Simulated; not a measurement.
**Reading a saddle point**

A first-order saddle point of CH$_{8}$ClF$_{3}$OSi$_{2}$, closed shell, PBE0-D4/def2-TZVP, with one imaginary mode of 429i cm⁻¹:

Si1  (-0.498, 0.728, 0.553)
O2  (0.520, -0.019, -0.628)
Si3  (0.198, 0.049, -2.319)
F4  (-1.548, 1.166, -0.612)
F5  (0.015, 2.163, 0.964)
C6  (-1.548, -0.300, 1.656)
H7  (2.246, -0.729, 1.058)
Cl8  (1.431, -0.016, 2.214)
H9  (1.467, -0.535, -0.363)
F10  (2.496, -1.083, 0.043)
H11  (0.171, 1.457, -2.751)
H12  (1.367, -0.667, -2.874)
H13  (-1.055, -0.677, -2.595)
H14  (-1.221, -1.340, 1.627)
H15  (-1.450, 0.037, 2.688)
H16  (-2.590, -0.235, 1.339)
(Å)

Basis: def2-TZVPP and def2-QZVPP; cores frozen in the correlated methods. Extrapolation: Hartree–Fock as exp(−7.88 √X), correlation as X^−2.97.

Q: Which contacts change along the imaginary mode, and what lies on either side? (Judge from chemistry; the calculation decides.)

A: Computed: The step is CH₆F₂OSi₂ ([CH3][Si]([F])([F])[O][SiH3]) + HCl + HF → CH₃ClF₂Si ([CH3][Si]([F])([F])[Cl]) + SiH₄O ([OH][SiH3]) + HF (still joined by a long Si–O bond), with the molecules in contact on both sides. Shortening one way: Si1–Cl8, O2–H9, H7–F10; lengthening the same way: Si1–O2, H7–Cl8, H9–F10.
```csv
pair,one side (Å),saddle (Å),other side (Å)
Si1–Cl8,4.37,2.65,2.32
O2–H9,1.65,1.11,1.00
H7–F10,1.89,1.10,0.97
Si1–O2,1.64,1.73,1.79
H7–Cl8,1.29,1.58,1.89
H9–F10,0.95,1.24,1.54
```

Q: Which side is lower, and how far does the saddle lie above each? (Judge from chemistry; the value comes from the calculation.)

A: The calculation gives: The side with Si1–O2, H7–Cl8, H9–F10 short is lower by 0.831 eV; the saddle lies 1.030 eV above it and 0.199 eV above the other (CCSD(T) at an estimated basis limit (MP2 extrapolated from triple and quadruple zeta, plus CCSD(T) − MP2 in triple zeta); electronic energies).

The T1 diagnostic stays at or below 0.012.

Labels in which every atom is bracketed show which atoms are joined, not bond orders.

For scale, one of the runs: CCSD(T)/def2-TZVPP, 393 basis functions, launched by `dft run in.yaml --threads 4 --pin off --events-out ev --progress --plain --max-ram 66560MiB --backend cuda --devices 0, --max-vram 37GiB`. The run took 42 s on 4 CPU threads of an AMD EPYC 7R13 and a share of one NVIDIA H100 (shared host), with 1.7 GiB of host memory at its peak.
